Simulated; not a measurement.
Results of a calculation; reference values are marked as such.
Question: Neutral livermorium, 116 electrons, occupied as [Rn] 5f14 6d10 7s1.75 7p4.25 (fractional occupations, a model configuration). Code: a radial shooting solver on a logarithmic mesh with Libxc functionals. Model: scalar-relativistic Kohn-Sham, PBE, spin-polarised, spherical densities, point nucleus; open shells are filled with parallel spins first (spin-orbit coupling, left out, can overturn this in heavy ions). Some entries of the table are withheld. Estimate them.

orbital  occ.  eigenvalue (hartree)  <1/r> (bohr^-1)  r(max) (bohr)
1s up       1             -7888.094            215.9       0.004630
1s down     1             -7888.093            215.9       0.004630
2s up       1             -1637.920            50.55        0.03146
2s down     1             -1637.919            50.55        0.03146
2p up       3             -1179.724            32.96        0.03033
2p down     3             -1179.724            32.96        0.03033
3s up       1             -442.6557            17.59        0.09219
3s down     1             -442.6551            17.59        0.09219
3p up       3             -321.4394            12.92         0.1030
3p down     3             -321.4389            12.92         0.1030
3d up       5             -256.5991            11.53        0.08574
3d down     5             -256.5987            11.53        0.08574
4s up       1             -129.0722            7.603         0.2051
4s down     1             -129.0716            7.603         0.2051
4p up       3             -90.08502            5.902         0.2348
4p down     3             -90.08431            5.902         0.2348
4d up       5             -65.46179            5.254         0.2379
4d down     5             -65.46104            5.254         0.2379
4f up       7             -43.30524            4.880         0.1998
4f down     7             -43.30454            4.880         0.1998
5s up       1             -35.00934            3.598         0.4073
5s down     1             -35.00814            3.598         0.4073
5p up       3             -21.96396            2.842         0.4752
5p down     3             -21.96281            2.843         0.4752
5d up       5             -12.86592            2.434         0.5213
5d down     5             -12.86444            2.434         0.5213
6s up       1              -7.16466            1.671         0.7941
6s down     1              -7.16170            1.670         0.7941
5f up       7              -4.63384            2.019         0.5661
5f down     7              -4.63190            2.019         0.5660
6p up       3              -3.48186            1.262         0.9740
6p down     3              -3.47854            1.263         0.9740
6d up       5              -0.98774              (1)          1.215
6d down     5              -0.97643              (2)          1.213
7s up       1              -0.83472           0.6674          1.724
7s down  0.75              -0.80536           0.6739          1.713
7p up       3              -0.21363           0.4194          2.490
7p down  1.25              -0.17508           0.4135          2.487

Answer: 
(1) 6d up <1/r> (bohr^-1): 0.9203
(2) 6d down <1/r> (bohr^-1): 0.9257

The calculation behind this took 0.41 s on one thread of Arm Neoverse V2. The host was shared with other jobs.
